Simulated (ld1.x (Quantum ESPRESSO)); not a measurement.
LDA (PZ) RRKJ dataset for calcium, scalar-relativistic all-electron reference.

- Element: calcium (Ca)
- Generator: ld1.x (Quantum ESPRESSO) 7.5
- Type: norm-conserving RRKJ (Kleinman–Bylander form)
- Functional: LDA (PZ)
- Relativity: scalar-relativistic
- Frozen core: [Ar]
- Valence charge: 2
- Reference configuration: 3d1 4s1 4p0
- Partial waves: 4s (bound): rc 2.65 bohr; 4p (bound, empty): rc 3.80 bohr; 3d (bound): rc 3.00 bohr
- Local potential: the d channel
- Core correction: a·sin(br)/r model core, default radius (core density twice the valence density)
- rho0: 0.02

Does this generation succeed?

No. ld1.x (Quantum ESPRESSO) 7.5 stopped with "compute_chi: n is too large": the Bessel-function wave could not be built (negative determinant in compute_phi), and the routine for χ then failed on it.

Time and hardware: the run behind this lasted 0.07 s of wall time on one thread (processor not recorded).
